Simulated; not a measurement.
Computed with an electronic-structure code on PBE0-D4/def2-TZVP structures; ΔE is electronic, products minus reactants. CBS: MP2 limit from def2 TZ/QZ plus the TZ coupled-cluster correction, frozen cores. Functionals use def2-TZVPP. B3LYP here is the variant with VWN-RPA as its local correlation; programs differ in this. One conformer a species, not always the lowest. Close contacts that the SMILES don't draw, and that count in the energies: Cl···B 2.18 Å in `B[SiH](N)Cl`.

`B[SiH](N)[SiH2]F` + `C[SiH](F)Cl` → `B[SiH](N)Cl` + `C[SiH](F)[SiH2]F`  (redistribution)

```
             level  ΔE (kJ/mol)  difference from CCSD(T)/CBS
            PBE-D4         -3.8                        -19.4
           ωB97X-V         14.5                         -1.1
             B3LYP         13.1                         -2.5
    MP2/def2-TZVPP         11.2                         -4.4
SCS-MP2/def2-TZVPP         17.3                          1.7
   CCSD/def2-TZVPP         21.9                          6.3
CCSD(T)/def2-TZVPP         15.6                          0.0
SCS-MP2/def2-QZVPP         17.8                          2.2
      HF/CBS(def2)         49.6                         34.0
    CCSD/CBS(def2)         21.9                          6.3
       CCSD(T)/CBS         15.6                            0
```

Largest T1 diagnostic among the species: 0.013.

In def2-TZVPP, CCSD(T) changes the Hartree–Fock value by −33.3 kJ/mol (the triples alone add −6.3 kJ/mol) and MP2 changes it by −37.7 kJ/mol. From PBE to PBE0 (25 % exact exchange), in def2-TZVPP and without D4, ΔE moves by +9.0 kJ/mol.

CCSD(T)/CBS has its own doubt, a few kJ/mol and more with outer-core shells, so smaller differences from it don't rank the levels.

Wall times of runs on species here (8 to 12 atoms): PBE-D4/def2-TZVPP single point (4 runs), 2.1 to 3.1 s each; wB97X-V/def2-TZVPP single point (4 runs), 6.5 to 10 s each; PBE0-D4/def2-TZVP relaxation (4 runs), 16 to 67 s each; CCSD(T)/def2-TZVPP single point (4 runs), 38 s to 3.7 min each. They ran on 2 to 4 threads of AMD EPYC 9B14 or Arm Neoverse V1 (where recorded). Some hosts were shared, so the times are rough. The program was a development build.
